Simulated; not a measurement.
Sg, 106 electrons, occupied as [Rn] 5f13 6d4 7s2 7p1 (not the ground configuration). Method: scalar-relativistic Kohn-Sham, PBE, spin-unpolarised, spherical densities, finite nucleus; Fermi nuclear charge, rms radius 5.97 fm (estimated from 0.836 A^(1/3) + 0.57 fm); computed with a radial shooting solver on a logarithmic mesh with Libxc functionals.

X-ray form factor f0, the Fourier transform of the density (f0(0) = 106):

| sin(theta)/lambda (1/angstrom) | f0 (electrons) |
|---|---|
| 0.05 | 104.312 |
| 0.1 | 100.321 |
| 0.15 | 95.484 |
| 0.2 | 90.494 |
| 0.25 | 85.606 |
| 0.3 | 80.912 |
| 0.4 | 72.268 |
| 0.5 | 64.790 |
| 0.6 | 58.495 |
| 0.8 | 48.800 |
| 1 | 41.800 |
| 1.25 | 35.367 |
| 1.5 | 30.370 |
| 2 | 22.533 |

Timing: the run behind this took 0.2 s (wall time) on one thread (processor not recorded).
